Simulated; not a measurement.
Reactions of C$_{3}$H$_{9}$BSi, SMILES `CBC=C[SiH3]`.

Gas-phase electronic energies from the program, PBE0-D4/def2-TZVP geometries. CBS: MP2 limit from def2 TZ/QZ plus the TZ coupled-cluster correction, frozen cores. This one scheme is used for every species, atoms too. Double bonds are as drawn, so ΔE can hold a change between cis and trans. Functionals use def2-TZVPP. No spin–orbit coupling; open shells (•) take unrestricted orbitals. Spin–orbit coupling would lower the free atoms: a little for B, C, Si. Bonds to Se are less sure, by a few kJ/mol each and by 10 to 20 or more in all where they break to atoms, as the def2 sets lack core-valence functions. Scalar relativity is left out up to krypton. Each species was taken in one conformer, which may not be the lowest.

| reaction | ωB97M-V (kJ/mol) | PBE-D4 (kJ/mol) | r2SCAN-D4 (kJ/mol) | CCSD(T)/CBS(def2) (kJ/mol) |
| --- | --- | --- | --- | --- |
| `CB/C=C/[SiH3]` + H₂O → `CB/C=C/O` + SiH₄ | 27 | 18 | 19 | 41 |
| `CB/C=C/[SiH3]` + `[SiH3]N[SiH3]` → `CBN([SiH3])[SiH3]` + `C=C[SiH3]` | -100 | -97 | -97 | -99 |
| `CB/C=C/[SiH3]` → `B/C=C/[SiH3]` + `[CH2]` (triplet) | 488 | 494 | 466 | 484 |
| `CB/C=C/[SiH3]` + `OC=[Se]` → `CBOC=[Se]` + `C=C[SiH3]` | -106 | -97 | -103 | -107 |
| `CB/C=C/[SiH3]` + `C=N` → `C=NBC` + `C=C[SiH3]` | -94 | -105 | -103 | -89 |
| `CB/C=C/[SiH3]` + H–F → `F/C=C/[SiH3]` + `BC` | 76 | 78 | 74 | 92 |
| `CB/C=C/[SiH3]` → `C=C([SiH3])BC` | -7 | -5 | -5 | -6 |
| `CB/C=C/[SiH3]` + `C[Se][SiH2]O` → `CO[SiH2][Se]C` + `B/C=C/[SiH3]` | 98 | 99 | 101 | 99 |
| `CB/C=C/[SiH3]` → B• + 3 C• + 9 H• + Si• | 5266 | 5315 | 5271 | 5239 |
| `CB/C=C/[SiH3]` → `CC1([SiH3])BC1` | 73 | 70 | 72 | 82 |

Largest T1 diagnostic: 0.017, for `CBOC=[Se]`.

Wall times of runs on species here (2 to 15 atoms): PBE-D4/def2-TZVPP single point (20 runs), 0.2 to 7 s each on 2 to 4 threads, plus one NVIDIA H100 GPU for 2 of the runs; PBE0-D4/def2-TZVP vibrational analysis (14 runs), 0.8 s to 3.5 min each on 2 to 4 threads, plus one NVIDIA H100 GPU for one of the runs. They ran on various AMD EPYC, Arm Neoverse and Intel Xeon processors (where recorded). Some hosts and some GPUs were shared, and the program was a development build.
